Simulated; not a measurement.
## One elementary step

Start structure (C2H7BClN, singlet), relaxed at PBE0-D4/def2-TZVP:

```
12
angstrom
B 0.8956 -0.3042 -1.2225
Cl 1.5005 -1.9386 -1.5418
N 0.0924 -0.0204 -0.1305
C -0.3473 -0.9750 0.8603
C -0.3896 1.3213 0.1114
H -0.0263 1.9936 -0.6642
H 1.2038 0.5580 -1.9855
H 0.0029 -0.6827 1.8563
H -1.4415 -1.0204 0.8894
H 0.0392 -1.9649 0.6287
H -0.0447 1.6878 1.0848
H -1.4851 1.3455 0.1135
```

The step: C₂H₇BClN ([CH3][N]([CH3])[BH][Cl]) → C₂H₆BN ([CH3][N]1[BH][CH2]1) + HCl; bonds formed: B1–C5, Cl2–H6; bonds broken: B1–Cl2, C5–H6. Program: an electronic-structure code. Basis: def2-TZVPP and def2-QZVPP. Cores are frozen in the correlated methods. Extrapolation: Hartree–Fock as exp(−7.88 √X), correlation as X^−2.97. Energies below are by CCSD(T) at an estimated basis limit (MP2 extrapolated from triple and quadruple zeta, plus CCSD(T) − MP2 in triple zeta).

Q: What are the electronic barrier and the energy of the step, from the start structure to the end structure? (An estimate is asked for; the value comes from the calculation.)

A: By the calculation: Barrier 86.85 kcal/mol; step energy 67.16 kcal/mol (uphill); reverse barrier, their difference, 19.70 kcal/mol. Barrier and step energy count from the start structure, the reverse barrier from the end structure.

The saddle point: One imaginary mode of 972i cm⁻¹.
| pair | start (Å) | saddle (Å) | end (Å) |
| --- | --- | --- | --- |
| B1–C5 | 2.46 | 1.68 | 1.58 |
| Cl2–H6 | 4.31 | 1.57 | 1.30 |
| B1–Cl2 | 1.77 | 2.40 | 3.63 |
| C5–H6 | 1.09 | 1.48 | 2.19 |

Zero-point energy (harmonic, PBE0-D4): ZPE is 61.44 kcal/mol at the start and 56.58 kcal/mol at the saddle, so the barrier goes from 86.85 to 81.99 kcal/mol.

No T1 diagnostic of these runs exceeds 0.013.

Labels in which every atom is bracketed show which atoms are joined, not bond orders.

For scale, one of the runs: CCSD(T)/def2-TZVPP, 264 basis functions, launched by `dft run in.yaml --threads 8 --pin off --events-out ev --progress --plain --max-ram 19148MiB`. Time: 71 s of wall clock on 8 CPU threads of an Arm Neoverse V2; the host was shared. Peak host memory: 6.6 GiB.
